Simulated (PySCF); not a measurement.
# Successive ionisation energies of radium

Calculated with PySCF 2.14, two-component X2C-1e (Gaussian nucleus, no Breit or QED terms), each ion in its own even-tempered basis; GMP2 freezes the deep shells of the larger ions and drops the highest virtual spinors; eV.

```csv
ion,configuration,GHF (spin-free),GHF (screened spin-orbit),GMP2 (screened spin-orbit),NIST,kind
Ra⁷⁸⁺,[Ne],23778.3,22930.5,22932.2,22900 ± 120,theoretical
Ra⁷⁹⁺,[He] 2s2 2p5,24183.4,23334.4,23336.2,23300 ± 140,theoretical
Ra⁸⁰⁺,[He] 2s2 2p4,24591.5,23775.3,23776.0,23750 ± 150,theoretical
Ra⁸¹⁺,[He] 2s2 2p3,25133.1,24186.3,24186.8,24160 ± 160,theoretical
Ra⁸²⁺,[He] 2s2 2p2,25548.7,27884.3,27886.5,27830 ± 170,theoretical
Ra⁸³⁺,[He] 2s2 2p1,25967.7,28403.1,28400.2,28370 ± 190,theoretical
Ra⁸⁴⁺,[He] 2s2,29099.9,29099.9,29106.6,29050 ± 200,theoretical
Ra⁸⁵⁺,[He] 2s1,29529.1,29529.1,29529.4,29479.8 ± 0.5,theoretical
Ra⁸⁶⁺,1s2,117204.0,117204.0,117206.4,116853.5 ± 0.5,theoretical
Ra⁸⁷⁺,1s1,119158.7,119158.7,119158.7,118929.5 ± 1.1,theoretical
```

(1) Where is the largest relative jump?

## Answers

(1) From Ra⁸⁵⁺ to Ra⁸⁶⁺: 29529.4 to 117206.4 eV, where the electron removed from 1s2 comes from a deeper shell or subshell.
